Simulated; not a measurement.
A set of 12 reactions (redistribution), with CCSD(T)/CBS values in kJ/mol:

```csv
reaction,ΔE
`[GeH][Br]` + `OC[CH2][InH2]` → `[OH][Ge][Br]` + `C[CH2][InH2]`,-163.4
`O[SiH2]S` + `[SiH3]C1N[SiH2]1` → `[SiH3][SiH2]S` + `OC1N[SiH2]1`,183.0
`[CH3][SnH]([OH])[Br]` + `[CH3][GeH2][CH2]N` → `[CH3][SnH]([NH2])[OH]` + `[CH3][GeH2][CH2]Br`,78.8
`[SiH3][SbH][SiH3]` + `NB(O)O` → `OB(O)[SiH3]` + `[NH2][SbH][SiH3]`,193.8
`[NH2][ZnH]` + `[SiH3][O][ZnH]` → `[NH2][Zn][O][SiH3]` + `[ZnH2]`,18.6
`CC[SiH]([SiH3])Cl` + `OC[SiH2]S` → `O[SiH]([SiH3])Cl` + `CCC[SiH2]S`,-165.3
`[CH3][SnH2][SiH3]` + `C=C1[SiH2]C1O` → `[CH3][SnH2][SiH2]O` + `C=C1C[SiH2]1`,-240.3
`CO[SiH2]C` + `F[Si](F)(F)[SiH3]` → `C[SiH2][Si](F)(F)F` + `CO[SiH3]`,5.8
`[CH3][Zn-]1[O]C(C(F)(F)F)=CC(C(F)(F)F)=[O+]1` + `N=CB(O)Cl` → `[CH3][Zn][CH]=N` + `O[B-]1(Cl)OC(C(F)(F)F)=CC(C(F)(F)F)=[O+]1`,76.8
`[CH3][AlH][SiH2][AlH2]` + `F[SiH](F)Cl` → `[CH3][AlH][SiH2]Cl` + `F[SiH](F)[AlH2]`,53.1
`CCOBO` + `[F][Al]([F])[Br]` → `CCOBF` + `[OH][Al]([F])[Br]`,28.0
`C[S][Al]([F])[F]` + `[CH3][In]([NH2])[OH]` → `C[S][Al]([NH2])[F]` + `[CH3][In]([OH])[F]`,36.7
```

Gas-phase electronic energies from the program, PBE0-D4/def2-TZVP geometries. CCSD(T)/CBS is the MP2 limit (def2-TZVPP, def2-QZVPP) plus CCSD(T) − MP2 in def2-TZVPP, frozen cores. This one scheme is used for every species. Functionals use def2-TZVPP. B3LYP here is the variant with VWN-RPA as its local correlation; programs differ in this. def2 core potentials past Kr. For Br, Ge, In, Sb, Sn outer-core shells are correlated without core-valence functions, which leaves a few kJ/mol of doubt a bond. Scalar relativity is left out up to krypton. Each species was taken in one conformer, which may not be the lowest. Close contacts that the SMILES don't draw, and that count in the energies: In···O 2.48 Å in `OC[CH2][InH2]`.

**Question.** Give the mean, mean absolute and largest difference (level minus CCSD(T)/CBS, kJ/mol) for: PBE0-D4, B3LYP-D4, ωB97X-V, ωB97M-V, PBE, r2SCAN, PBE0, HF/def2-TZVPP, MP2/def2-TZVPP, SCS-MP2/def2-TZVPP, CCSD/def2-TZVPP, CCSD(T)/def2-TZVPP, MP2/def2-QZVPP, SCS-MP2/def2-QZVPP. (Estimate.)

**Answer.** The calculation gave: 
```
             level  mean  mean absolute  largest
           PBE0-D4  -0.4            7.5    -21.6
          B3LYP-D4  -1.1            6.9     20.8
           ωB97X-V  -4.3            6.5    -20.4
           ωB97M-V  -1.9            3.9    -12.5
               PBE  -1.1           12.4     44.7
            r2SCAN   0.4            7.1     20.9
              PBE0  -0.7            7.1    -22.7
     HF/def2-TZVPP  -2.2           13.1    -56.5
    MP2/def2-TZVPP  -1.6            6.4    -13.8
SCS-MP2/def2-TZVPP  -2.5            4.1    -11.9
   CCSD/def2-TZVPP  -1.5            2.2    -12.5
CCSD(T)/def2-TZVPP  -0.5            3.1      7.8
    MP2/def2-QZVPP  -1.3            6.3     14.8
SCS-MP2/def2-QZVPP  -2.2            4.3    -17.5
```

The largest T1 diagnostic in the set is 0.023, for `C=C1[SiH2]C1O` (customary mark 0.02).

CCSD(T)/CBS is a level of theory with its own doubt, and the functionals carry their triple-zeta basis error, so these figures describe this set and don't rank the functionals.

Wall-clock times of runs on species here (3 to 19 atoms): PBE0-D4/def2-TZVPP single point (48 runs), 0.75 to 9.6 s each on 2 to 11 threads, plus one NVIDIA H100 GPU for 4 of the runs; CCSD(T)/def2-QZVPP single point (2 runs), 4.8 to 9.1 s each on one NVIDIA H100 GPU, with 2 threads; B97M-V/def2-TZVPP single point (37 runs), 1.8 to 22 s each on 2 to 11 threads, plus one NVIDIA H100 GPU for 2 of the runs; wB97M-V/def2-TZVPP single point (48 runs), 2.7 to 30 s each on 2 to 11 threads, plus one NVIDIA H100 GPU for 4 of the runs; PBE0-D4/def2-TZVP relaxation (48 runs), 3.4 s to 7.7 min each on 2 to 11 threads, plus one NVIDIA H100 GPU for 5 of the runs; PBE0-D4/def2-TZVP vibrational analysis (35 runs), 9 s to 5.8 min each on 2 to 4 threads. They ran on various AMD EPYC, Arm Neoverse and Intel Xeon processors (where recorded). Some hosts and some GPUs were shared, so the times are rough. The program was a development build.
